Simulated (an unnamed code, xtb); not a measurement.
## Isomers of C4H5FGeO in order of energy

4 gas-phase structures of C4H5FGeO, from a drawn sample of its isomers (lower ones may exist). Each was relaxed with GFN2-xTB:

A. `FC1=[CH][GeH2][CH]=CO1`, a singlet
B. `Fc1cc[c]([GeH3])o1`, a singlet
C. `Fc1co[c]([GeH3])c1`, a singlet
D. `C=CC1=[C](F)[GeH2][O]1`, a singlet

Question: Make a reasoned guess at their ranking by r2SCAN-D4/def2-SVP//GFN2-xTB single-point energy.

Answer: Calculated order at r2SCAN-D4/def2-SVP//GFN2-xTB: B (0.000), A (0.108), C (0.186), D (0.909) eV.

Energies above the lowest of each column, in eV; the last columns are at r2SCAN-D4/def2-SVP geometries and were run for some of them only (a dash: not run or not comparable):

```
structure  GFN2-xTB  HF/STO-3G  r2SCAN-D4/def2-SVP//GFN2-xTB  r2SCAN-D4/def2-SVP  CCSD(T)/def2-SVP + ΔMP2/def2-TZVPP
        B     0.000      0.000                         0.000               0.000                               0.000
        A     0.870      0.544                         0.108               0.164                               0.035
        C     0.045      0.176                         0.186               0.199                               0.175
        D     1.310      2.083                         0.909                   –                                   –
```

Every level run on B puts it lowest or level with the lowest. Flexible structures stand in one conformer each, not always the lowest. Frequencies (GFN2-xTB) were run for A, B, C alone. The ΔMP2 step shifts differences by up to 0.143 eV, which makes them less sure. ΔMP2 is the change of the MP2 energy from the smaller to the larger basis.

Over these structures GFN2-xTB departs from r2SCAN-D4/def2-SVP//GFN2-xTB by 0.326 eV on average once a common shift is removed. The r2SCAN-D4/def2-SVP//GFN2-xTB energy: about 2.4 s on a shared host (unnamed code, xtb 6.7.1).

Hardware used for the timed run behind this: 4 threads of Arm Neoverse V1. The machine was shared with other jobs. The unnamed code was a development build.
